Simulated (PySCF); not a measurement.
H2O4P, charge -1, singlet, geometry from GFN2-xTB (a state made from the parent by changing its charge), with bond 6-4 at 1.6 times its length; R2SCAN/def2-SVP in PySCF.

The PySCF input:
```python
from pyscf import gto, scf, dft

mol = gto.Mole()
mol.atom = '''
    O    -0.73258577   -0.86330336   -1.09622209
    P    -0.17192391   -0.04474574    0.00845630
    O    -0.95567887    0.42390753    1.17926153
    O     0.57216228    1.30036219   -0.64777800
    O     1.18919144   -0.84194384    0.56114357
    H     0.59519990    2.20900433    0.57666315
    H     1.40758525   -1.34925754   -0.21558233
'''
mol.basis = 'def2-svp'
mol.charge = -1
mol.verbose = 4
mol.build()

mf = dft.RKS(mol)
mf.xc = 'r2scan'
mf.diis_space = 4
mf.kernel()
mf.analyze()
```

What does PySCF print? Leave out banner, timings and long lists.


```
PySCF version 2.14.0

[INPUT] verbose = 4
[INPUT] num. atoms = 7
[INPUT] num. electrons = 50
[INPUT] charge = -1
[INPUT] spin (= nelec alpha-beta = 2S) = 0
[INPUT] symmetry False subgroup None
[INPUT] Mole.unit = angstrom
[INPUT] Symbol           X                Y                Z      unit          X                Y                Z       unit  Magmom
[INPUT]  1 O     -0.732585770000  -0.863303360000  -1.096222090000 AA   -1.384386468054  -1.631406912817  -2.071559521798 Bohr   0.0
[INPUT]  2 P     -0.171923910000  -0.044745740000   0.008456300000 AA   -0.324889104164  -0.084557193841   0.015980091027 Bohr   0.0
[INPUT]  3 O     -0.955678870000   0.423907530000   1.179261530000 AA   -1.805971327334   0.801069133841   2.228481320936 Bohr   0.0
[INPUT]  4 O      0.572162280000   1.300362190000  -0.647778000000 AA    1.081230008007   2.457328401840  -1.224123009519 Bohr   0.0
[INPUT]  5 O      1.189191440000  -0.841943840000   0.561143570000 AA    2.247246131277  -1.591043269865   1.060407663861 Bohr   0.0
[INPUT]  6 H      0.595199900000   2.209004330000   0.576663150000 AA    1.124764800369   4.174413191678   1.089735419629 Bohr   0.0
[INPUT]  7 H      1.407585250000  -1.349257540000  -0.215582330000 AA    2.659950619477  -2.549727222104  -0.407391560996 Bohr   0.0

nuclear repulsion = 264.141057675156
number of shells = 38
number of NR pGTOs = 146
number of NR cGTOs = 84
basis = def2-svp
ecp = {}

******** <class 'pyscf.dft.rks.RKS'> ********
method = RKS
initial guess = minao
damping factor = 0
level_shift factor = 0
DIIS = <class 'pyscf.scf.diis.CDIIS'>
diis_start_cycle = 1
diis_space = 4
diis_damp = 0
SCF conv_tol = 1e-09
SCF conv_tol_grad = None
SCF max_cycles = 50
direct_scf = True
direct_scf_tol = 1e-13
XC library pyscf.dft.libxc version 7.1.2
    S. Lehtola, C. Steigemann, M. J. T. Oliveira, and M. A. L. Marques,  SoftwareX 7, 1–5 (2018)
XC functionals = r2scan
    J. W. Furness, A. D. Kaplan, J. Ning, J. P. Perdew, and J. Sun,  J. Phys. Chem. Lett. 11, 8208–8215 (2020)
    J. W. Furness, A. D. Kaplan, J. Ning, J. P. Perdew, and J. Sun,  J. Phys. Chem. Lett. 11, 9248–9248 (2020)
    J. W. Furness, A. D. Kaplan, J. Ning, J. P. Perdew, and J. Sun,  J. Phys. Chem. Lett. 11, 8208–8215 (2020)
    J. W. Furness, A. D. Kaplan, J. Ning, J. P. Perdew, and J. Sun,  J. Phys. Chem. Lett. 11, 9248–9248 (2020)
radial grids:
    Treutler-Ahlrichs [JCP 102, 346 (1995); DOI:10.1063/1.469408] (M4) radial grids

becke partition: Becke, JCP 88, 2547 (1988); DOI:10.1063/1.454033
pruning grids: <function nwchem_prune>
grids dens level: 3
symmetrized grids: False
atomic radii adjust function: <function treutler_atomic_radii_adjust>
small_rho_cutoff = 0
Set gradient conv threshold to 3.16228e-05
Initial guess from minao.
tot grids = 95128
init E= -643.56770031244
  HOMO = -0.390222927574778  LUMO = -0.137169970173158  gap/eV = 6.88592
cycle= 1 E= -642.512950471846  delta_E= 1.05  |g|= 1.52  |ddm|= 3.06
  HOMO = 0.182901104836172  LUMO = 0.203775850774897  gap/eV = 0.56803
cycle= 2 E= -640.938567303769  delta_E= 1.57  |g|= 2.81  |ddm|= 3.85
  HOMO = 0.0398058436845674  LUMO = 0.16194915430337  gap/eV = 3.32369
cycle= 3 E= -642.838302074637  delta_E= -1.9  |g|= 0.831  |ddm|= 3.31
  HOMO = -0.0249517660396537  LUMO = 0.0952074654504109  gap/eV = 3.26970
cycle= 4 E= -642.973387371975  delta_E= -0.135  |g|= 0.21  |ddm|= 0.743
  HOMO = -0.0114857476333707  LUMO = 0.0574778382945693  gap/eV = 1.87659
cycle= 5 E= -642.963000106573  delta_E= 0.0104  |g|= 0.311  |ddm|= 0.535
  HOMO = -0.0128105179138607  LUMO = 0.0558195107851382  gap/eV = 1.86752
cycle= 6 E= -642.98831774812  delta_E= -0.0253  |g|= 0.0636  |ddm|= 0.321
  HOMO = -0.0163525077238544  LUMO = 0.0615264035615275  gap/eV = 2.11919
cycle= 7 E= -642.989079234738  delta_E= -0.000761  |g|= 0.0268  |ddm|= 0.0706
  HOMO = -0.0171850484532361  LUMO = 0.0630378730201224  gap/eV = 2.18298
cycle= 8 E= -642.989139929017  delta_E= -6.07e-05  |g|= 0.0199  |ddm|= 0.0362
  HOMO = -0.0154708312926597  LUMO = 0.0614330302122865  gap/eV = 2.09266
cycle= 9 E= -642.989164163559  delta_E= -2.42e-05  |g|= 0.0173  |ddm|= 0.0266
  HOMO = -0.0161342227645518  LUMO = 0.0618037831189002  gap/eV = 2.12080
cycle= 10 E= -642.989220072383  delta_E= -5.59e-05  |g|= 0.00385  |ddm|= 0.0147
  HOMO = -0.0161521860854608  LUMO = 0.0615365938286132  gap/eV = 2.11402
cycle= 11 E= -642.989217099106  delta_E= 2.97e-06  |g|= 0.00567  |ddm|= 0.00782
  HOMO = -0.0163888821343314  LUMO = 0.0616902797471814  gap/eV = 2.12464
cycle= 12 E= -642.989222945161  delta_E= -5.85e-06  |g|= 0.00206  |ddm|= 0.00518
  HOMO = -0.0162526511513232  LUMO = 0.0617236311185385  gap/eV = 2.12184
cycle= 13 E= -642.989223768622  delta_E= -8.23e-07  |g|= 0.000803  |ddm|= 0.002
  HOMO = -0.016175947743327  LUMO = 0.0616707957821672  gap/eV = 2.11832
cycle= 14 E= -642.989223825901  delta_E= -5.73e-08  |g|= 0.000619  |ddm|= 0.00111
  HOMO = -0.0162357773316746  LUMO = 0.0617015938751599  gap/eV = 2.12078
cycle= 15 E= -642.989223775285  delta_E= 5.06e-08  |g|= 0.000762  |ddm|= 0.000981
  HOMO = -0.0162271169714119  LUMO = 0.0616895137028011  gap/eV = 2.12022
cycle= 16 E= -642.989223895503  delta_E= -1.2e-07  |g|= 0.00023  |ddm|= 0.000734
  HOMO = -0.0162403350645901  LUMO = 0.0616968086424152  gap/eV = 2.12078
cycle= 17 E= -642.989223902338  delta_E= -6.84e-09  |g|= 0.000146  |ddm|= 0.000253
  HOMO = -0.0162248525264319  LUMO = 0.0617002638621718  gap/eV = 2.12045
cycle= 18 E= -642.989223901648  delta_E= 6.9e-10  |g|= 0.000161  |ddm|= 0.00021
  HOMO = -0.0162201193133109  LUMO = 0.0616917495037153  gap/eV = 2.12009
cycle= 19 E= -642.989223905267  delta_E= -3.62e-09  |g|= 8.42e-05  |ddm|= 0.000167
  HOMO = -0.0162280272350954  LUMO = 0.0616948777167274  gap/eV = 2.12039
cycle= 20 E= -642.989223906598  delta_E= -1.33e-09  |g|= 3.63e-05  |ddm|= 8.63e-05
  HOMO = -0.0162271592504131  LUMO = 0.0616930083651099  gap/eV = 2.12032
cycle= 21 E= -642.989223905101  delta_E= 1.5e-09  |g|= 8.73e-05  |ddm|= 0.000101
  HOMO = -0.0162288008647962  LUMO = 0.061694956916365  gap/eV = 2.12041
cycle= 22 E= -642.989223906825  delta_E= -1.72e-09  |g|= 1.93e-05  |ddm|= 7.84e-05
  HOMO = -0.0162271326393841  LUMO = 0.0616949617788727  gap/eV = 2.12037
cycle= 23 E= -642.989223906871  delta_E= -4.63e-11  |g|= 1.15e-05  |ddm|= 2.02e-05
  HOMO = -0.0162282574690549  LUMO = 0.0616937914994984  gap/eV = 2.12037
Extra cycle  E= -642.98922390676  delta_E= 1.12e-10  |g|= 2.64e-05  |ddm|= 2.88e-05
converged SCF energy = -642.98922390676
**** SCF Summaries ****
Total Energy =                        -642.989223906759548
Nuclear Repulsion Energy =             264.141057675155707
One-electron Energy =                -1425.004835572557113
Two-electron Energy =                  517.874553990641857
Two-electron Coulomb Energy =          576.421580025612116
DFT Exchange-Correlation Energy =      -58.547026034970308
HOMO-LUMO gap [eV] =                     2.120366953952646
**** MO energy ****
MO #1   energy= -76.6422960659742  occ= 2
MO #2   energy= -18.7892513381164  occ= 2
MO #3   energy= -18.7674250623609  occ= 2
MO #4   energy= -18.6956566508222  occ= 2
MO #5   energy= -18.6817968603882  occ= 2
MO #6   energy= -6.35120560892977  occ= 2
MO #7   energy= -4.50099782462701  occ= 2
MO #8   energy= -4.49984897108887  occ= 2
MO #9   energy= -4.49751328095319  occ= 2
MO #10  energy= -0.796971657941354 occ= 2
MO #11  energy= -0.72434213684255  occ= 2
MO #12  energy= -0.679942131769916 occ= 2
MO #13  energy= -0.6645295318701   occ= 2
MO #14  energy= -0.314505174476348 occ= 2
MO #15  energy= -0.243688978631387 occ= 2
MO #16  energy= -0.188968005254885 occ= 2
MO #17  energy= -0.17756524685604  occ= 2
MO #18  energy= -0.166621586339045 occ= 2
MO #19  energy= -0.114591053920945 occ= 2
MO #20  energy= -0.106192420468308 occ= 2
MO #21  energy= -0.0771024321738891 occ= 2
MO #22  energy= -0.062341246037485 occ= 2
MO #23  energy= -0.0380366367301774 occ= 2
MO #24  energy= -0.0275305464078639 occ= 2
MO #25  energy= -0.0162282574690549 occ= 2
MO #26  energy= 0.0616937914994984 occ= 0
MO #27  energy= 0.248497478833485  occ= 0
MO #28  energy= 0.340979326141134  occ= 0
MO #29  energy= 0.364438328619064  occ= 0
MO #30  energy= 0.393962590563203  occ= 0
MO #31  energy= 0.426402471953631  occ= 0
MO #32  energy= 0.537082744339816  occ= 0
MO #33  energy= 0.625631004645018  occ= 0
 ** Mulliken pop on meta-lowdin orthogonal AOs  **
 ** Mulliken pop  **
 ** Mulliken atomic charges  **
charge of    0O =     -0.87572
charge of    1P =      1.63770
charge of    2O =     -0.89562
charge of    3O =     -0.63708
charge of    4O =     -0.72135
charge of    5H =      0.18902
charge of    6H =      0.30304

WARN: System has nonzero charge -1; the dipole moment is origin-dependent.
Location of origin: [0. 0. 0.]

Dipole moment(X, Y, Z, Debye):  2.64868,  0.39203, -0.09018
```
